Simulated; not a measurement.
Reactions of `B[O][Zn][SiH3]`.

Isolated molecules relaxed with PBE0-D4/def2-TZVP; ΔE leaves out vibrations. CCSD(T)/CBS adds triple-zeta CCSD(T) − MP2 to the extrapolated MP2 energy (def2 sets, frozen cores). This one scheme is used for every species. DFT in def2-TZVPP. For Ga outer-core shells are correlated without core-valence functions, which leaves a few kJ/mol of doubt a bond. Scalar relativity is left out up to krypton. One conformer a species, not always the lowest.

| reaction | PBE-D4 (kJ/mol) | CCSD(T)/CBS(def2) (kJ/mol) |
| --- | --- | --- |
| `B[O][Zn][SiH3]` → `OB[SiH2][ZnH]` | 59 | 84 |
| `B[O][Zn][SiH3]` + `OC([SiH3])[SiH3]` → `BOC([SiH3])[SiH3]` + `[OH][Zn][SiH3]` | -3 | -1 |
| `B[O][Zn][SiH3]` + `[OH][GaH2]` → `B[O][GaH2]` + `[OH][Zn][SiH3]` | 15 | 18 |
| `B[O][Zn][SiH3]` + `CO[SiH2]N` → `BN[SiH2]OC` + `[OH][Zn][SiH3]` | 13 | 17 |
| `B[O][Zn][SiH3]` + `CS[SiH2]O` → `BO[SiH2]SC` + `[OH][Zn][SiH3]` | 16 | 16 |

Largest T1 diagnostic: 0.016, for `[OH][Zn][SiH3]`.

Wall-clock times of runs on species here: PBE0-D4/def2-TZVP vibrational analysis (8 runs), 75 s to 3.8 min each. They ran on 2 to 4 threads of various AMD EPYC, Arm Neoverse and Intel Xeon processors (where recorded). Some shared hosts; development build.
